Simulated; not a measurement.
The numbers below are computed, except where a source is named.
Question: Coulomb parameter of the 4f shell of the thulium ion Tm+ in the model configuration [Xe] 4f13 6s1, as a second difference U = [E(n + 0.5) + E(n - 0.5) - 2 E(n)] / (0.5)^2 with all orbitals relaxed. "Bare": the charge of the atom changes with n. "Screened": the 6s shell takes up the change at fixed total charge, which measures U(4f,4f) + U(6s,6s) - 2 U(4f,6s). Code: a radial shooting solver on a logarithmic mesh with Libxc functionals. Model: scalar-relativistic Kohn-Sham, LDA (Slater exchange, Perdew-Wang correlation), spin-unpolarised, spherical densities, point nucleus. Estimate both.

Answer: U(bare) = 14.906 eV, U(screened by 6s) = 5.997 eV, against the Slater integral F0(4f,4f) = 32.205 eV with frozen orbitals.

Timing: 5 timed runs behind this took 0.23 to 0.28 s of wall time each (median 0.24 s), on one thread (processor not recorded).
